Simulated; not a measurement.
Isolated molecules relaxed with PBE0-D4/def2-TZVP; ΔE leaves out vibrations. CCSD(T)/CBS adds triple-zeta CCSD(T) − MP2 to the extrapolated MP2 energy (def2 sets, frozen cores). This one scheme is used for every species. DFT in def2-TZVPP. Scalar relativity is left out up to krypton. Each species was taken in one conformer, which may not be the lowest.

Reaction (cleavage of the Al–Zn bond): `[NH2][Zn][AlH][F]` + `N=C=O` → `O=C=[N][AlH][F]` + `[NH2][ZnH]`

Problem. Is it downhill or uphill in electronic energy at CCSD(T)/CBS, and by how much? (An estimate is asked.)

Solution. The calculation gave: Downhill: ΔE = -26.8 kcal/mol.

Problem. What do these levels give: B97M-V, ωB97M-V, PBE0, CAM-B3LYP, HF/def2-SVP, CCSD/def2-SVP? (Estimate.)

Solution. The program gave: B97M-V -28.5, ωB97M-V -27.2, PBE0 -24.3, CAM-B3LYP -28.1, HF/def2-SVP -32.4, CCSD/def2-SVP -29.4 kcal/mol.

Problem. What do rigid-rotor, harmonic-oscillator terms from PBE0-D4/def2-TZVP frequencies (298.15 K, 1 bar) make of the CCSD(T)/CBS value? (Estimate.)

Solution. The program gave: ΔZPE = -0.9 kcal/mol, ΔH = -28.4 kcal/mol, ΔS = -12 J/(mol·K), ΔG = -27.5 kcal/mol. Modes under 50 cm⁻¹ make the entropy rough.

Largest T1 diagnostic among the species: 0.018.

Leaving LDA and LC-ωPBE aside and taking each functional with its dispersion term where it has one, the values, not all of them listed here, spread over 6.6 kcal/mol, from BHLYP-D4 to PBE-D4. LDA lies −1.5 kcal/mol from PBE without D4. In def2-TZVPP, CCSD(T) changes the Hartree–Fock value by +3.2 kcal/mol (the triples alone add +0.6 kcal/mol) and MP2 by +1.1 kcal/mol. From BLYP to BHLYP (50 % exact exchange), in def2-TZVPP and without D4, ΔE moves by −4.3 kcal/mol.

Wall-clock times of runs on species here (4 to 7 atoms): CCSD(T)/def2-SVP single point (2 runs), 0.55 to 2.8 s each; BHLYP-D4/def2-TZVPP single point (4 runs), 1.2 to 4.8 s each; B97M-V/def2-TZVPP single point (4 runs), 3.5 to 13 s each; PBE0-D4/def2-TZVP vibrational analysis (4 runs), 16 s to 2.5 min each. They ran on 2 threads of AMD EPYC 7R13 or Arm Neoverse V1 (where recorded). Some hosts were shared with other jobs. The program was a development build.
